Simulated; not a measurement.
C2H10SiSn can be A, `C[CH2][SnH2][SiH3]`, or B, `C[CH]([SiH3])[SnH3]`.

Program: an electronic-structure code. Geometries: PBE0-D4/def2-TZVP. ΔE: electronic, gas phase. CCSD(T)/CBS adds triple-zeta CCSD(T) − MP2 to the extrapolated MP2 energy (def2 sets, frozen cores). Functionals use def2-TZVPP. B3LYP here is the variant with VWN-RPA as its local correlation; programs differ in this. def2 core potentials past Kr. For Sn outer-core shells are correlated without core-valence functions, which leaves a few kJ/mol of doubt a bond. One conformer a species, not always the lowest.

Q: Which is lower in electronic energy at CCSD(T)/CBS, and by how much? (Estimate.)

A: The calculation gave: A, by 7.1 kcal/mol.

Q: Give E(B) − E(A) in kcal/mol with ωB97M-V, PBE0-D4, HF/def2-TZVPP, B2PLYP, B3LYP, MP2/def2-TZVPP, CCSD/def2-TZVPP. (Estimate.)

A: Computed: ωB97M-V 6.2, PBE0-D4 8.4, HF/def2-TZVPP 7.3, B2PLYP 7.6, B3LYP 9.0, MP2/def2-TZVPP 5.8, CCSD/def2-TZVPP 6.6. None reverses the order clearly.

Largest T1 diagnostic: 0.012.

The D4 term adds −1.3 kcal/mol with B3LYP and −0.7 kcal/mol with PBE0; it sums over pairs of atoms, weighted by their polarisabilities, and B3LYP, whose exchange is more repulsive, gets the larger term. In def2-TZVPP, CCSD(T) changes the Hartree–Fock value by −0.9 kcal/mol (the triples alone add −0.2 kcal/mol) and MP2 changes it by −1.5 kcal/mol.

Wall-clock times of runs on species here (14 atoms): PBE0-D4/def2-TZVPP single point (2 runs), 1.7 to 3 s each; wB97M-V/def2-TZVPP single point (2 runs), 3.1 to 3.4 s each; CCSD(T)/def2-TZVPP single point (2 runs), 4 to 4.2 s each; PBE0-D4/def2-TZVP relaxation (2 runs), 9.1 to 27 s each. They ran on one NVIDIA H100 GPU, with 2 threads of AMD EPYC 7R13. The hosts and some GPUs were shared, and the program was a development build.
